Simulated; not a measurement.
Values are calculated unless marked as measured or tabulated.
Exchange energies: the exact (Fock) value of the Kohn-Sham orbitals and density-functional approximations, as 100 (|E| - |E exact|)/|E exact|, negative where the magnitude is too small. Species: Cr [Ar] 3d5 4s1; Te+ [Kr] 4d10 5s2 5p3; Hg2+ [Xe] 4f14 5d10; Re+ [Xe] 4f14 5d5 6s1; In3+ [Kr] 4d10. Code: a radial shooting solver on a logarithmic mesh with Libxc functionals. Model: non-relativistic Kohn-Sham, r2SCAN, spin-polarised, spherical densities, point nucleus; meta-GGA in the generalised Kohn-Sham scheme. Every spin shell is full or empty, so the densities are truly spherical. Functionals are evaluated on that one density, not self-consistently.

functional             Cr       Te+      Hg2+       Re+      In3+
exact (hartree)  -47.6742  -168.624  -344.859  -309.931  -153.222
LDA                 -6.46     -4.81     -3.81     -3.83     -4.96
PBE                 -0.20     -0.45     -0.35     -0.26     -0.48
PBEsol              -2.74     -2.26     -1.80     -1.76     -2.34
revPBE              +0.09     -0.32     -0.26     -0.16     -0.33
PW86                +0.58     -0.23     -0.40     -0.27     -0.24
WC                  -0.98     -0.87     -0.63     -0.55     -0.93
SOGGA               -2.76     -2.28     -1.81     -1.77     -2.35
EV93                +0.79     -0.34     -0.51     -0.40     -0.31
TPSS                +0.35     -0.32     -0.43     -0.32     -0.32
MS2                 +0.08     -0.61     -0.67     -0.58     -0.62
TASK                -2.63     -2.23     -1.82     -1.81     -2.24

Timing: 5 timed runs behind this took 0.2 to 0.4 s of wall time each (median 0.3 s), on one thread (processor not recorded).
